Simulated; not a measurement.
The numbers below are computed, except where a source is named.
All-electron atom: neutral nitrogen in [He] 2s2 2p3.

Code: a radial shooting solver on a logarithmic mesh with Libxc functionals. Model: Dirac Kohn-Sham, RPBE, spin-unpolarised, spherical densities, finite nucleus; open shells fill j = l - 1/2 first; Fermi nuclear charge, rms radius 2.5582 fm.

Energy parts (eV):
| part | energy |
|---|---|
| total | -1483.692 |
| kinetic | 1480.877 |
| electron-nucleus | -3488.033 |
| Hartree | 704.180 |
| exchange-correlation | -180.716 |

Orbitals (lengths in bohr, moments of r in powers of bohr; <r^-3> diverges for s and p1/2; r(max) is where P^2 peaks):
| orbital | occ. | eigenvalue (eV) | r(max) | <r^-3> | <r^4> |
|---|---|---|---|---|---|
| 1s1/2 | 2 | -385.1207 | 0.1481 | - | 0.01335 |
| 2s1/2 | 2 | -18.6526 | 1.013 | - | 8.853 |
| 2p1/2 | 2 | -7.0588 | 0.9785 | - | 23.20 |
| 2p3/2 | 1 | -7.0399 | 0.9796 | 3.081 | 23.32 |

The highest occupied level is 2p3/2 at -7.040 eV. The density falls to 0.001 e/bohr^3 at r = 3.48 bohr. The electron density at the nucleus is 212.2 e/bohr^3. Summed over all electrons, <r^2> = 13.18 bohr^2, which gives a Langevin (diamagnetic) susceptibility term of -10.4 x 10^-6 cm^3/mol.

Time and hardware: the run behind this took 0.06 s of wall time on one thread (processor not recorded).
